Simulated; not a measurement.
Consider the adduct formation: `[CH3][AlH][CH3]` + H₂O → `[CH3][AlH-]([CH3])[OH2+]`.

Calculated with an electronic-structure code (gas phase, PBE0-D4/def2-TZVP geometries, no zero-point term in ΔE). CCSD(T)/CBS adds triple-zeta CCSD(T) − MP2 to the extrapolated MP2 energy (def2 sets, frozen cores). This one scheme is used for every species. Each species was taken in one conformer, which may not be the lowest.

```json
{"species": "`[CH3][AlH][CH3]`", "CCSD(T)/CBS(def2) energy (Eh)": "-322.33576"}
{"species": "H₂O", "CCSD(T)/CBS(def2) energy (Eh)": "-76.37941"}
{"species": "`[CH3][AlH-]([CH3])[OH2+]`", "CCSD(T)/CBS(def2) energy (Eh)": "-398.74467"}
```

(1) Work out ΔE.

Largest T1 diagnostic among the species: 0.009.

Results:

(1) ΔE = (-398.74467) − (-322.33576) − (-76.37941) = -0.02950 Eh = -18.5 kcal/mol.

From PBE to PBE0 (25 % exact exchange), in def2-TZVPP and without D4, ΔE moves by −1.0 kcal/mol. The D4 term adds −2.3 kcal/mol with B3LYP and −1.3 kcal/mol with PBE0; it sums over pairs of atoms, weighted by their polarisabilities, and B3LYP, whose exchange is more repulsive, gets the larger term. In def2-TZVPP, CCSD(T) changes the Hartree–Fock value by −3.6 kcal/mol (the triples alone add −0.6 kcal/mol) and MP2 changes it by −3.7 kcal/mol.

B3LYP here is the variant with VWN-RPA as its local correlation; programs differ in this.

Wall-clock times of runs on species here (3 to 13 atoms): PBE0-D4/def2-TZVPP single point (3 runs), 0.2 to 4.2 s each on 2 threads; PBE0-D4/def2-TZVP vibrational analysis (3 runs), 0.8 s to 2.2 min each on 2 threads, plus one NVIDIA H100 GPU for one of the runs. The processor was AMD EPYC 7R13 (where recorded). Some hosts and some GPUs were shared, so the times are rough. The program was a development build.
